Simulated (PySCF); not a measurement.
B(H)2(NMe2), C₂H₈BN, SMILES BN(C)C (PBE0/def2-SVP optimised geometry):

```
12

B      0.679    -1.032     0.000
H      0.040    -2.060     0.000
H      1.889    -1.032     0.000
N      0.002     0.185     0.000
C      0.675     1.464    -0.001
C     -1.439     0.288     0.000
H      0.401     2.058    -0.891
H      0.399     2.060     0.888
H      1.762     1.317     0.001
H     -1.800     0.834     0.890
H     -1.799     0.837    -0.889
H     -1.889    -0.712    -0.001
```

Method: PySCF with PBE0/def2-TZVP.

**Question.** What are the frontier orbital energies and the dipole moment?

**Answer.** HOMO-2 -10.32 eV, HOMO-1 -8.77 eV, HOMO -7.43 eV, LUMO 0.13 eV, LUMO+1 1.06 eV; dipole moment 1.98 D.

On the same geometry PBE/def2-TZVP in PySCF gives HOMO-2 -8.83 eV, HOMO-1 -7.33 eV, HOMO -6.21 eV, LUMO -0.79 eV, LUMO+1 0.27 eV; dipole moment 2.10 D.

Meta-Löwdin charges at PBE0/def2-TZVP: B1 -0.10, H2 0.00, H3 0.00, N4 -0.11, C5 -0.23, C6 -0.23, H7 0.11, H8 0.11, H9 0.13, H10 0.11, H11 0.11, H12 0.13.
